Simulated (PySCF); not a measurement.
# Electron correlation in Hg+ (mercury, charge +1)

[Xe] 4f14 5d10 6p1, 2P determinant (an excited configuration). Calculation: PySCF 2.14, in x2c-TZVPPall; the spin-free X2C one-electron Hamiltonian (Gaussian nucleus). Frozen: [Kr] 4d10 4f14; 19 electrons correlated.

```tsv
level	correlation energy (mhartree)
CCSD	-529.14
(T)	-14.18
CCSD(T)	-543.32
```

Diagnostics: T1 = 0.011, D1 = 0.0555, largest double amplitude 0.037.

Spin-orbit coupling, absent here, splits the open shell strongly.

Cost of the coupled-cluster step: roughly 40 core-seconds, for 19 correlated electrons.

The basis was made for the ground configuration and has no added diffuse functions, which can raise the energy of the promoted electron.

This basis was not built for core-valence correlation, so the inner-shell part is incomplete.
